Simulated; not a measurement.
Values are calculated unless marked as measured or tabulated.
Valence configurations of the uranium ion U3+ (all share [Rn]). Level of theory: Dirac Kohn-Sham, PBEsol, spin-unpolarised, spherical densities, finite nucleus; open shells fill j = l - 1/2 first; Fermi nuclear charge, rms radius 5.8571 fm (a radial shooting solver on a logarithmic mesh with Libxc functionals). Energies are relative to 5f3; eigenvalues in eV.

| valence | E (eV) | e(5f5/2) | e(6d3/2) | e(7p1/2) | e(7s1/2) |
|---|---|---|---|---|---|
| 5f3 | 0.000 | -25.882 | - | - | - |
| 5f2 6d1 | 4.274 | -29.367 | -24.045 | - | - |
| 5f2 7s1 | 5.961 | -31.346 | - | - | -23.605 |
| 5f2 7p1 | 10.752 | -32.160 | - | -19.305 | - |
| 5f1 6d1 7p1 | 18.022 | -35.941 | -27.495 | -19.898 | - |
| 5f1 7p2 | 25.927 | -38.797 | - | -21.199 | - |
| 6d2 7p1 | 27.706 | - | -28.931 | -20.437 | - |
| 7s2 7p1 | 35.094 | - | - | -22.117 | -27.609 |
| 6d1 7p2 | 36.544 | - | -30.915 | -21.720 | - |

NIST lists [Rn] 5f3 as the ground configuration; this level of theory agrees among the configurations tried. The energies are those of spherical spin-averaged densities, not of single terms.

Run times: 9 timed runs behind this took 0.21 to 0.23 s of wall time each (median 0.21 s), on one thread (processor not recorded).
